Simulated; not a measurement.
Reactions of Cl₂H₄O₂Si₂, SMILES `O[Si](Cl)(Cl)O[SiH3]`.

Calculated with an electronic-structure code (gas phase, PBE0-D4/def2-TZVP geometries, no zero-point term in ΔE). CBS: MP2 limit from def2 TZ/QZ plus the TZ coupled-cluster correction, frozen cores. This one scheme is used for every species. Functionals use def2-TZVPP. Open shells (•) are unrestricted, without spin–orbit coupling. Each species was taken in one conformer, which may not be the lowest.

```
                                                                                 reaction  r2SCAN-D4 (eV)  CCSD(T)/CBS(def2) (eV)
                                 `O[Si](Cl)(Cl)O[SiH3]` + H₂ → `[SiH3]O[SiH](Cl)Cl` + H₂O            1.02                    0.92
                              `O[Si](Cl)(Cl)O[SiH3]` + NH₃ → `N[Si](O)(Cl)Cl` + `O[SiH3]`            0.64                    0.66
`O[Si](Cl)(Cl)O[SiH3]` + `C=C[SiH2][SiH2]O` → `C=C[Si](O)(Cl)Cl` + `O[SiH2][SiH2]O[SiH3]`            0.22                    0.22
                                      `O[Si](Cl)(Cl)O[SiH3]` → `O[Si@@H](Cl)[Si@@H](O)Cl`            1.37                    1.42
                                     `O[Si](Cl)(Cl)O[SiH3]` → `O[Si](O)(Cl)Cl` + `[SiH2]`            3.71                    3.54
                           `O[Si](Cl)(Cl)O[SiH3]` + `C=C` → `C=C[Si](O)(Cl)O[SiH3]` + HCl            0.94                    0.91
                  `O[Si](Cl)(Cl)O[SiH3]` + `[SiH3]P` → `[SiH3]P[SiH3]` + `O[Si](O)(Cl)Cl`            0.74                    0.80
                                 `O[Si](Cl)(Cl)O[SiH3]` → `[O][Si](O)(Cl)Cl`• + `[SiH3]`•            5.53                    6.01
                              `O[Si](Cl)(Cl)O[SiH3]` + H₂O → `O[Si](O)(Cl)Cl` + `O[SiH3]`            0.19                    0.25
        `O[Si](Cl)(Cl)O[SiH3]` + `O[Si](O)(O)F` → `O[Si](O)(F)O[SiH3]` + `O[Si](O)(Cl)Cl`            0.01                    0.01
```

Largest T1 diagnostic: 0.015, for `[SiH3]`•.

Wall-clock times of runs on species here (2 to 14 atoms): PBE0-D4/def2-TZVPP single point (22 runs), 0.05 to 71 s each on 2 to 4 threads, plus one NVIDIA H100 GPU for 4 of the runs; PBE0-D4/def2-TZVP vibrational analysis (17 runs), 0.15 s to 4 min each on 2 to 4 threads, plus one NVIDIA H100 GPU for one of the runs. They ran on various AMD EPYC, Arm Neoverse and Intel Xeon processors (where recorded). Some hosts and some GPUs were shared, so the times are rough. The program was a development build.
